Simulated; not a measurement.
The structure below was handed to an optimiser as a first guess. GaCl(CH3)2, start shape: T-shaped, trans C/C.

```xyz
10

Ga    -0.2293     0.0000     0.0000
C     -0.2293     0.0000     2.0268
H     -1.2568     0.0000     2.3906
H      0.2844    -0.8898     2.3906
H      0.2844     0.8898     2.3906
C     -0.2293     0.0000    -2.0268
H      0.7982     0.0000    -2.3906
H     -0.7430    -0.8898    -2.3906
H     -0.7430     0.8898    -2.3906
Cl     2.0636     0.0000     0.0000
```
Charge 0, spin multiplicity 1.

**Question.** Does this structure survive relaxation with B3LYP (VWN5)-D3(BJ)/def2-TZVP, restricted as run, and what comes out?

**Answer.** After 11 energy evaluations the energy has fallen by 87.7 kJ/mol and the intended bonds are there, in a shape that is trigonal planar. The end point (Cs): probably a shallow saddle point (36i cm⁻¹; another run reaches a lower structure with the same bonds).

Final distances Ga1–C2 1.969 Å, Ga1–C6 1.970 Å, Ga1–Cl10 2.191 Å; angles at Ga1 113, 115, 132°.

Bonds are judged by distance (1.2 times the sum of covalent radii, 1.32 for bridging hydrogen, 1.5 where pieces are held stiffly; atoms across a flat four-ring of two O, N, S or halogen bridges, and doubly bridged s-block atoms, are not joined).
